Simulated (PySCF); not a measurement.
Several orderings of computed values.

All species are isolated and taken at one optimised geometry, non-relativistic unless stated; the electronic structure was computed with PySCF and density fitting.

Dipoles, sizes and rotational constants follow the conformer. The torsions of the flexible species, by atom-mapped SMILES:
- `[CH2:1]=[CH:2][C@@H:3]1[CH2:4][C:5]1=[CH2:6]`: C1–C2–C3–C4 -147°
- `[CH3:1][S:2][SiH2:3][C:4]1=[CH:5][CH2:6][C@@H:7]1[F:8]`: C1–S2–Si3–C4 57°, S2–Si3–C4–C5 69°
- `[CH:1]#[C:2][CH2:3]/[CH:4]=[CH:5]\[CH3:6]`: C2–C3–C4–C5 -114°
- `[CH2:1]=[CH:2]/[C:3]([CH3:4])=[CH:5]/[CH3:6]`: C1–C2–C3–C4 0°
- `[F:1]/[CH:2]=[C:3](\[SiH3:4])[CH2:5][SiH3:6]`: C2–C3–C5–Si6 99°

The conformers of `C[C@H]1C=CCC1` aren't listed.

(1) Rank by dipole moment, highest first (B3LYP/def2-SVPD at GFN2-xTB geometries).
A. `C=C/C(C)=C/C`
B. `C=C[C@@H]1CC1=C`
C. `C[Si]1(F)C[SiH2]C1`
D. `C#CC/C=C\C`
E. `CS[SiH2]C1=CC[C@@H]1F`
F. `C[C@H]1CC12CC2`

(2) Give the two extremes of that set in atomic units.

(3) Rank by lowest triplet excitation (Tamm–Dancoff), lowest first (TDA B3LYP/def2-SVPD at GFN2-xTB geometries).
A. `[SiH2](SC)C1=CC[C@@H]1F`
B. `C[Si]1(F)C[SiH2]C1`
C. `C=C[C@@H]1CC1=C`
D. `c1c[nH+]c[nH]1`
E. `C[C@H]1CC12CC2`
F. `C=C/C(C)=C/C`

(4) By how much do the two ends of that ranking differ?

(5) Rank by static isotropic polarisability, highest first (B3LYP/def2-SVPD at GFN2-xTB geometries).
A. `F/C=C(\[SiH3])C[SiH3]`
B. `C=C/C(C)=C/C`
C. `CS[SiH2]C1=CC[C@@H]1F`
D. `C#CC/C=C\C`
E. `C[C@@H]1CCC=C1`
F. `C[Si]1(F)C[SiH2]C1`
G. `C=C[C@@H]1CC1=C`
H. `c1c[nH+]c[nH]1`

(6) Give the two extremes of that set as polarisability volumes in Å³.

(7) Rank by electronic spatial extent ⟨r²⟩ about the centre of nuclear charge, lowest first (B3LYP/def2-SVPD at GFN2-xTB geometries).
A. `C#CC/C=C\C`
B. `[SiH2]1C[Si](C1)(F)C`
C. `c1c[nH+]c[nH]1`
D. `C12(C[C@@H]1C)CC2`
E. `F/C=C(\[SiH3])C[SiH3]`
F. `C=C/C(C)=C/C`

(8) Give the two extremes of that set in Å².

(9) Rank by lowest singlet excitation, highest first (TDDFT B3LYP/def2-SVPD at GFN2-xTB geometries).
A. `C[C@H]1CC12CC2`
B. `F[Si]1(C[SiH2]C1)C`
C. `C#CC/C=C\C`
D. `C=C[C@@H]1CC1=C`
E. `CS[SiH2]C1=CC[C@@H]1F`
F. `c1[nH+]cc[nH]1`
G. `F/C=C(\[SiH3])C[SiH3]`

(10) Rank by HOMO–LUMO gap, lowest first (B3LYP/def2-SVPD at GFN2-xTB geometries).
A. `C=C[C@@H]1CC1=C`
B. `C=C/C(C)=C/C`
C. `C1[C@@H](CCC=1)C`
D. `C[C@H]1CC12CC2`
E. `CS[SiH2]C1=CC[C@@H]1F`

Results:

(1) E (2.19 D), C (1.82 D), D (0.90 D), A (0.74 D), B (0.44 D), F (0.11 D).

(2) `C[C@H]1CC12CC2`: 0.04 au; `CS[SiH2]C1=CC[C@@H]1F`: 0.86 au.

(3) F (3.29 eV), A (3.93 eV), C (4.34 eV), D (4.51 eV), B (6.49 eV), E (7.06 eV).

(4) By 3.77 eV, between `C[C@H]1CC12CC2` and `C=C/C(C)=C/C`.

(5) C (106.1 au), A (92.1 au), F (86.0 au), B (80.1 au), G (74.5 au), D (71.9 au), E (69.3 au), H (41.0 au).

(6) `c1c[nH+]c[nH]1`: 6.07 Å³; `CS[SiH2]C1=CC[C@@H]1F`: 15.72 Å³.

(7) C (281 bohr²), D (604 bohr²), F (744 bohr²), A (755 bohr²), B (950 bohr²), E (1151 bohr²).

(8) `c1c[nH+]c[nH]1`: 79 Å²; `F/C=C(\[SiH3])C[SiH3]`: 322 Å².

(9) A (7.15 eV), B (6.73 eV), C (6.46 eV), F (6.31 eV), G (6.04 eV), D (5.59 eV), E (4.32 eV).

(10) E (5.20 eV), B (5.49 eV), A (6.51 eV), C (7.01 eV), D (8.03 eV).

Run times: 9 timed runs behind this (TDDFT B3LYP/def2-SVPD; inputs of 10 to 17 atoms) needed 10 s to 1.9 min of wall time each (median 28 s), on one thread of various Arm Neoverse and Intel Xeon processors (where recorded). Some hosts were shared with other jobs, which can slow a run.
